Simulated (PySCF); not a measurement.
**Telling isomers of C6H4O apart by NMR**

Theory: coordinates at the GFN2-xTB level, shieldings: GIAO PBE0/pcSseg-1, J: B3LYP/pcJ-1 (spin–dipole term left out of most H,H and C,H couplings), in PySCF (fast rotation and ring inversion assumed for equivalent nuclei, gas phase, a single conformation, non-relativistic).

Chemical shifts δ = σref − σ; ¹H (31.72 ppm), ¹³C (186.93 ppm) against TMS, all at this level. Multiplet labels drop J under 1 Hz and among equivalent protons, and merge close values. Unscaled 3J(H,H) run several per cent high. Shifts are as computed. Against solution values, carbons near 30 ppm lie about +3 ppm off and those near 130 ppm about +5 ppm. Of 1211 compounds with measured shifts, 218 miss one by over three times the rms of a fit or turn the order of signals round; such compounds aren't used in these exercises.

(1) Tabulate the signals of `C#Cc1ccoc1`, `C#CC#CC(C)=O`, `C#Cc1ccco1`, `C#CCC(=O)C#C` and their relative energies.

(2) What is the quickest way to tell C#Cc1ccoc1 from C#Cc1ccco1?

(3) What is the quickest way to tell C#Cc1ccco1 from C#CCC(=O)C#C?

(4) What is the quickest way to tell C#Cc1ccoc1 from C#CCC(=O)C#C?

Answers

(1) 
```tsv
SMILES	carbon types	δC	δH	E rel. (kcal/mol)
C#Cc1ccoc1	2×C 4×CH	154.0, 147.4, 122.2, 114.0, 89.8, 79.8	7.81 (d, 1H), 7.45 (dd, 1H), 6.83 (d, 1H), 2.79 (s, 1H)	0.0
C#CC#CC(C)=O	4×C 1×CH 1×CH3	187.4, 85.9, 83.6, 73.0, 72.6, 36.8	2.40 (s, 3H), 2.07 (s, 1H)	29.2
C#Cc1ccco1	2×C 4×CH	148.6, 141.9, 126.9, 117.9, 92.2, 78.9	7.47 (d, 1H), 7.08 (d, 1H), 6.68 (dd, 1H), 3.12 (s, 1H)	0.0
C#CCC(=O)C#C	3×C 2×CH 1×CH2	184.9, 91.0, 83.2, 82.3, 81.2, 39.5	3.32 (d, 2H), 2.92 (s, 1H), 1.82 (t, 1H)	41.9
```

Energies are electronic energies at PBE0/pcSseg-1 on these geometries, without zero-point or thermal terms, each for the one conformer computed, which needn't be the lowest.

(2) Both give the same number of carbon signals, with the same numbers of each carbon type, so the positions decide. The first has a substituted aromatic carbon (C) at 114.0 ppm, the second a substituted aromatic carbon next to the ring oxygen (C) at 141.9 ppm. Their most deshielded carbons lie at 154.0 and 148.6 ppm.

(3) Both give the same number of carbon signals, but DEPT or the intensities differ. The first has an aromatic CH next to the ring oxygen at 148.6 ppm, the second an sp3 CH2 α to a carbonyl at 39.5 ppm. Their most deshielded carbons lie at 148.6 and 184.9 ppm. In the proton spectra the most deshielded non-exchanging signals are 7.47 (d, J = 2.3 Hz, 1H) and 3.32 (d, J = 4.1 Hz, 2H).

(4) Both give the same number of carbon signals, but DEPT or the intensities differ. The first has an aromatic CH next to the ring oxygen at 154.0 ppm, the second a carbonyl carbon of an ynone (C) at 184.9 ppm. In the proton spectra the most deshielded non-exchanging signals are 7.81 (d, J = 1.6 Hz, 1H) and 3.32 (d, J = 4.1 Hz, 2H).

Wall time of the runs with 11 atoms in the input: PBE0/pcSseg-1 NMR shielding (4 runs), 11 to 18 s each; B3LYP/pcJ-1 indirect spin-spin coupling (4 runs), 23 to 38 s each. They ran on one thread of Arm Neoverse N1 or Arm Neoverse V2 (where recorded). This isn't a like-for-like benchmark. Some hosts were shared with other jobs.
